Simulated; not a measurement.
Al2+, 11 electrons, occupied as [He] 2s1 2p6 3s1 4f1 (not the ground configuration).

Method: non-relativistic Kohn-Sham, PBEsol, spin-polarised, spherical densities, point nucleus; open shells are filled with parallel spins first; computed with a radial shooting solver on a logarithmic mesh with Libxc functionals.

Energy parts (hartree):
| part | energy |
|---|---|
| total | -235.91105 |
| kinetic | 235.54589 |
| electron-nucleus | -548.55911 |
| Hartree | 93.57294 |
| exchange-correlation | -16.47077 |

Orbitals (lengths in bohr, moments of r in powers of bohr; r(max) is where P^2 peaks):
orbital  occ.  eigenvalue (hartree)   r(max)
1s up       1             -57.32455  0.07873
1s down     1             -57.25583  0.07879
2s up       1              -5.69693   0.4914
2s down     0              -5.56867   0.4923
2p up       3              -4.32306   0.4196
2p down     3              -4.20533   0.4190
3s up       1              -1.23368    1.716
3p up       0              -0.94844    1.862
4s up       0              -0.46572    4.271
4f up       1              -0.23678    5.171

The highest occupied level is 4f up at -6.443 eV. The configuration is held as typed, so some empty levels lie below it. The density falls to 0.001 e/bohr^3 at r = 3.88 bohr. The spin density at the nucleus is 53.35 e/bohr^3 (1s 0.81, 2s 46.72, 3s 5.83), a Fermi contact field of 2.8e+03 T. Spin moment in Bohr magnetons: 3. Summed over all electrons, <r^2> = 42.87 bohr^2, which gives a Langevin (diamagnetic) susceptibility term of -34 x 10^-6 cm^3/mol. The electron density at the nucleus is 1361 e/bohr^3. Virial ratio -V/T = 2.00155.

Cost: the calculation behind this took 0.12 s of wall time on one thread (processor not recorded).
